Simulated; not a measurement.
Task: Charge is removed step by step from the 5p level of the iodine ion I+, starting from [Kr] 4d10 5s2 5p4. All-electron calculation, non-relativistic Kohn-Sham, BLYP, spin-unpolarised, spherical densities, point nucleus; relativity is left out, which matters for an element this heavy. Program: a radial shooting solver on a logarithmic mesh with Libxc functionals. At the starting occupation the eigenvalue is -15.175 eV. Estimate the energy to remove one whole electron from this level, the eigenvalue at the end, and how far E(n) bends from a straight line.

Result: Delta-SCF 19.651 eV; final eigenvalue -24.256 eV; the deviation from the straight line is -1.136 eV at 0.5 electron removed, the largest on the grid computed. Slater's transition state (half an electron removed) gives 19.619 eV. Integrating minus the eigenvalue over the occupation (Janak's theorem) gives 19.651 eV. The mean slope of the eigenvalue, de/dn, is 9.08 eV per electron. Ionisation energy of I+ in the NIST Atomic Spectra Database: 19.131 eV (measured).

Beside tabulated values, note that spin-unpolarised runs miss the spin-polarisation part of the exchange energy of open shells.

Time and hardware: 5 timed runs behind this took 0.12 to 0.13 s of wall time each (median 0.13 s), on one thread (processor not recorded).
